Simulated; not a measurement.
One change: `OC(=S)O[SiH3]` becomes `CSC(O)=S`.

PBE0-D4/def2-TZVP geometries, multiplicity 1. Each molecule was computed in one conformer, which needn't be the lowest.

| property | `OC(=S)O[SiH3]` |
| --- | --- |
| LUMO energy (B3LYP/def2-TZVPP) / eV | -1.24 |
| HOMO–LUMO gap (PBE0/def2-TZVPP) / eV | 6.09 |
| size of the dipole moment (B3LYP/def2-TZVPP) / D | 0.54 |
| HOMO energy (ωB97M-V/def2-TZVPP) / eV | -9.28 |
| HOMO–LUMO gap (B3LYP/def2-TZVPP) / eV | 5.61 |
| HOMO energy (B3LYP/def2-TZVPP) / eV | -6.85 |

Q: Give the same properties after the change, and the shifts. (Best estimate.)

A: The calculation gave: 
| property | `CSC(O)=S` | shift |
| --- | --- | --- |
| LUMO energy (B3LYP/def2-TZVPP) / eV | -1.55 | -0.31 |
| HOMO–LUMO gap (PBE0/def2-TZVPP) / eV | 5.32 | -0.77 |
| size of the dipole moment (B3LYP/def2-TZVPP) / D | 3.31 | 2.77 |
| HOMO energy (ωB97M-V/def2-TZVPP) / eV | -8.83 | 0.45 |
| HOMO–LUMO gap (B3LYP/def2-TZVPP) / eV | 4.88 | -0.73 |
| HOMO energy (B3LYP/def2-TZVPP) / eV | -6.42 | 0.43 |

With PBE0 the HOMO rises by 0.42 eV and the LUMO falls by 0.35 eV, so the gap narrows by about 0.77 eV. PBE moves the HOMO by 0.37 eV and ωB97M-V by 0.45 eV. Dipoles are sizes alone; their direction can turn.

B3LYP here is the variant with VWN-RPA as its local correlation; programs differ in this.

Positive LUMOs are unbound, so they and the gaps depend on the basis.

Wall times of runs on species here (9 atoms): PBE0-D4/def2-TZVPP single point (2 runs), 1.4 to 3.2 s each; wB97M-V/def2-TZVPP single point (2 runs), 4.2 to 12 s each; PBE0-D4/def2-TZVP relaxation (2 runs), 11 to 32 s each. They ran on 4 threads of AMD EPYC 9R45 or Arm Neoverse V1. The hosts were shared, and the program was a development build.
